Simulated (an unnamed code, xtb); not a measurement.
**Ranking isomers of C2H8ClNSi2**

3 gas-phase structures of C2H8ClNSi2, from a drawn sample of its isomers (lower ones may exist). Each was relaxed with GFN2-xTB; where two conformers were screened, the lower at r2SCAN-D4/def2-SVP//GFN2-xTB is listed:

A. `N[SiH2]/C=C(\[SiH3])Cl`, a singlet
B. `N[Si@H]1C[Si@@H](Cl)C1`, a singlet
C. `C=N[Si@H](C)[SiH2]Cl`, a singlet

Question: Make a reasoned guess at their ranking by r2SCAN-D4/def2-SVP//GFN2-xTB single-point energy.

Answer: Calculated order at r2SCAN-D4/def2-SVP//GFN2-xTB: B (0.0), C (147.0), A (259.8) kJ/mol.

Energies above the lowest of each column, in kJ/mol; the last columns are at r2SCAN-D4/def2-SVP geometries:

```csv
structure,GFN2-xTB,HF/STO-3G,r2SCAN-D4/def2-SVP//GFN2-xTB,r2SCAN-D4/def2-SVP,CCSD(T)/def2-SVP + ΔMP2/def2-TZVPP
B,0.0,0.0,0.0,0.0,0.0
C,14.4,139.1,147.0,143.1,147.5
A,103.2,315.1,259.8,265.2,262.8
```

Every level run on B puts it lowest or level with the lowest. Some further structures that were screened fall inside this span and aren't listed. Flexible structures stand in one conformer each, not always the lowest. The ΔMP2 step shifts differences by up to 31.0 kJ/mol, which makes them less sure. ΔMP2 is the change of the MP2 energy from the smaller to the larger basis.

Programs: unnamed code, xtb 6.7.1.

Wall time of the runs with 14 atoms in the input: unnamed code (15 runs), 0.14 to 34 s each. They ran on 4 threads of Arm Neoverse V2. The hosts were shared with other jobs. The unnamed code was a development build.
